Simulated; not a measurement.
Reactions of CH5BO2, SMILES `OBCO`.

Program: an electronic-structure code. Geometries: PBE0-D4/def2-TZVP. ΔE: electronic, gas phase. CCSD(T)/CBS is the MP2 limit (def2-TZVPP, def2-QZVPP) plus CCSD(T) − MP2 in def2-TZVPP, frozen cores. This one scheme is used for every species. DFT in def2-TZVPP. For Ga outer-core shells are correlated without core-valence functions, which leaves a few kJ/mol of doubt a bond. Scalar relativity is left out up to krypton. Each species was taken in one conformer, which may not be the lowest. Close contacts that the SMILES don't draw, and that count in the energies: Ga···O 2.21 Å in `OB[NH][GaH2]`.

| reaction | CCSD(T)/CBS(def2) (eV) |
| --- | --- |
| `OBCO` + `CB(O)S` → `CB(O)SCO` + `BO` | ? |
| `OBCO` + `CO[CH2][AlH][F]` → `O[BH][AlH][F]` + `COCCO` | ? |
| `OBCO` + `[SiH3]N[SiH3]` → `OBN([SiH3])[SiH3]` + CH₃OH | -1.11 |
| `OBCO` + `OCF` → `OBOCF` + CH₃OH | -1.28 |
| `OBCO` + H₂ → `CBO` + H₂O | -1.29 |
| `OBCO` + `CBN` → `CBNCO` + `BO` | ? |
| `OBCO` + `[NH2][GaH2]` → `OB[NH][GaH2]` + CH₃OH | -0.97 |
| `OBCO` + `O[SiH2][SiH3]` → `OBO[SiH2][SiH3]` + CH₃OH | -1.40 |
| `OBCO` + CH₃SH → `CSBO` + CH₃OH | -0.70 |
| `OBCO` + H–F → `OBCF` + H₂O | 0.07 |

Q: Fill in the missing values. (An estimate is asked.)

A: the program gave: `OBCO` + `CB(O)S` → `CB(O)SCO` + `BO`: +0.47 eV; `OBCO` + `CO[CH2][AlH][F]` → `O[BH][AlH][F]` + `COCCO`: +0.34 eV; `OBCO` + `CBN` → `CBNCO` + `BO`: +0.44 eV.

Largest T1 diagnostic: 0.014, for `O[BH][AlH][F]`.

Wall-clock times of runs on species here (2 to 13 atoms): PBE0-D4/def2-TZVPP single point (25 runs), 0.05 to 6 s each on 2 to 4 threads, plus one NVIDIA H100 GPU for one of the runs; PBE0-D4/def2-TZVP vibrational analysis (20 runs), 0.15 s to 2.8 min each on 2 to 4 threads. They ran on various AMD EPYC, Arm Neoverse and Intel Xeon processors (where recorded). Some hosts and some GPUs were shared, and the program was a development build.
